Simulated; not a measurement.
Dispersion coefficients C6 (hartree bohr^6) between ground-configuration atoms and ions, from the Casimir-Polder integral (3/pi) of alpha_A(iw) alpha_B(iw). All-electron calculation, scalar-relativistic Kohn-Sham, LB94 model potential, spin-polarised, spherical densities, finite nucleus; open shells are filled with parallel spins first (spin-orbit coupling, left out, can overturn this in heavy ions); Fermi nuclear charge, rms radius of each element as measured or else 0.836 A^(1/3) + 0.57 fm. Program: a radial shooting solver on a logarithmic mesh with Libxc functionals. Response by self-consistent Sternheimer equations with the Hartree and adiabatic LDA kernel, the relativistic mass of each level held fixed and spin-orbit coupling left out. For heavy and open-shell atoms this level of theory can miss by tens of per cent.

\begin{tabular}{lrrrrrrrr}
C6 & La & Es+ & Er & No2+ & Co & Rn & B & Lu+ \\ \hline
La & 2454 &  &  &  &  &  &  &  \\
Es+ & 822.0 & 314.0 &  &  &  &  &  &  \\
Er & 1796 & 610.9 & 1318 &  &  &  &  &  \\
No2+ & 258.7 & 120.0 & 196.3 & 58.47 &  &  &  &  \\
Co & 825.8 & 299.7 & 610.9 & 104.4 & 294.4 &  &  &  \\
Rn & 860.4 & 347.2 & 643.3 & 139.5 & 327.1 & 396.7 &  &  \\
B & 469.3 & 173.0 & 347.8 & 60.74 & 169.9 & 191.5 & 98.70 &  \\
Lu+ & 1001 & 366.2 & 741.0 & 129.7 & 358.0 & 400.2 & 206.4 & 435.7 \\
\end{tabular}

Static polarisabilities (bohr^3): La ([Xe] 5d1 6s2) 151.0, Es+ ([Rn] 5f11 7s1) 37.51, Er ([Xe] 4f12 6s2) 104.8, No2+ ([Rn] 5f14) 8.161, Co ([Ar] 3d7 4s2) 39.65, Rn ([Rn]) 32.80, B ([He] 2s2 2p1) 21.11, Lu+ ([Xe] 4f14 6s2) 47.58. The combination rule 2 Ca Cb / ((alpha_b/alpha_a) Ca + (alpha_a/alpha_b) Cb) gives 342.1 for Rn-Es+, against 347.2 from the integral.

Time and hardware: 8 timed runs behind this took 0.26 to 5.1 s of wall time each (median 2 s), on one thread (processor not recorded).
